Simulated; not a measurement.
Species: AlI3, SMILES `[I][Al]([I])[I]` (charge 0, multiplicity 1).

**Question.** Give a relaxed geometry from B3LYP-D3(BJ)/def2-TZVP run with an electronic-structure code.

**Answer.** The relaxation ends at a trigonal planar molecule with three equal Al–I bonds.
Z-matrix (Å, degrees):
```
Al
I 1 2.4633
I 1 2.4633 2 120.00
I 1 2.4633 2 120.00 3 180.00
```
